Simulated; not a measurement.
Values are calculated unless marked as measured or tabulated.
All-electron atom: Rg I in [Rn] 5f14 6d10 7s1 (a chosen configuration; the ground configuration is not known).

Level of theory: non-relativistic Kohn-Sham, LDA (Slater exchange, Perdew-Wang correlation), spin-polarised, spherical densities, point nucleus; open shells are filled with parallel spins first (spin-orbit coupling, left out, can overturn this in heavy ions); relativity is left out, which matters for an element this heavy (a radial shooting solver on a logarithmic mesh with Libxc functionals).

Energy parts (eV):
total: -1090334.26
kinetic: 1090088.96
electron-nucleus: -2585555.25
Hartree: 420903.39
exchange-correlation: -15771.35

Orbitals (lengths in bohr, moments of r in powers of bohr; <r^-3> diverges for s and p1/2):
| orbital | occ. | eigenvalue (eV) | <r^2> | <r^-3> | <1/r> |
|---|---|---|---|---|---|
| 1s up | 1 | -148275.0 | 0.0002474 | - | 110.4 |
| 1s down | 1 | -148275.0 | 0.0002474 | - | 110.4 |
| 2s up | 1 | -26720.50 | 0.003746 | - | 26.39 |
| 2s down | 1 | -26720.50 | 0.003746 | - | 26.39 |
| 2p up | 3 | -26016.93 | 0.002736 | 50520 | 26.45 |
| 2p down | 3 | -26016.92 | 0.002736 | 50520 | 26.45 |
| 3s up | 1 | -7171.579 | 0.02194 | - | 10.56 |
| 3s down | 1 | -7171.576 | 0.02194 | - | 10.56 |
| 3p up | 3 | -6811.586 | 0.01983 | 11900 | 10.54 |
| 3p down | 3 | -6811.583 | 0.01983 | 11900 | 10.54 |
| 3d up | 5 | -6136.310 | 0.01475 | 2210 | 10.52 |
| 3d down | 5 | -6136.309 | 0.01475 | 2210 | 10.52 |
| 4s up | 1 | -2005.803 | 0.09255 | - | 4.962 |
| 4s down | 1 | -2005.799 | 0.09255 | - | 4.962 |
| 4p up | 3 | -1828.553 | 0.09117 | 3360 | 4.899 |
| 4p down | 3 | -1828.550 | 0.09117 | 3360 | 4.899 |
| 4d up | 5 | -1494.588 | 0.08658 | 587.4 | 4.777 |
| 4d down | 5 | -1494.584 | 0.08658 | 587.4 | 4.777 |
| 4f up | 7 | -1023.627 | 0.07380 | 166.3 | 4.600 |
| 4f down | 7 | -1023.624 | 0.07380 | 166.3 | 4.600 |
| 5s up | 1 | -479.9157 | 0.3525 | - | 2.448 |
| 5s down | 1 | -479.9092 | 0.3525 | - | 2.448 |
| 5p up | 3 | -402.6749 | 0.3711 | 943.7 | 2.366 |
| 5p down | 3 | -402.6680 | 0.3711 | 943.7 | 2.366 |
| 5d up | 5 | -262.2264 | 0.4183 | 147.2 | 2.190 |
| 5d down | 5 | -262.2184 | 0.4183 | 147.2 | 2.190 |
| 5f up | 7 | -83.1652 | 0.5659 | 31.07 | 1.849 |
| 5f down | 7 | -83.1557 | 0.5659 | 31.07 | 1.849 |
| 6s up | 1 | -71.8040 | 1.579 | - | 1.098 |
| 6s down | 1 | -71.7916 | 1.578 | - | 1.098 |
| 6p up | 3 | -46.7464 | 1.895 | 176.7 | 0.9990 |
| 6p down | 3 | -46.7211 | 1.891 | 176.9 | 0.9996 |
| 6d up | 5 | -8.8619 | 3.761 | 15.70 | 0.7278 |
| 6d down | 5 | -8.7084 | 3.682 | 15.95 | 0.7331 |
| 7s up | 1 | -4.2503 | 14.79 | - | 0.3445 |
| 7s down | 0 | -3.7083 | 15.18 | - | 0.3434 |

The highest occupied level is 7s up at -4.250 eV. Summed over all electrons, <r^2> = 84.53 bohr^2, which gives a Langevin (diamagnetic) susceptibility term of -66.9 x 10^-6 cm^3/mol. The spin density at the nucleus is 16.30 e/bohr^3 (1s 0.03, 2s 0.01, 3s 0.01, 4s 0.00, 5s -0.01, 6s -0.07, 7s 16.34). The electron density at the nucleus is 9.922e+05 e/bohr^3.

Timing: the run behind this took 0.38 s of wall time on one thread of Arm Neoverse N1. The host was shared, so the time is rough.
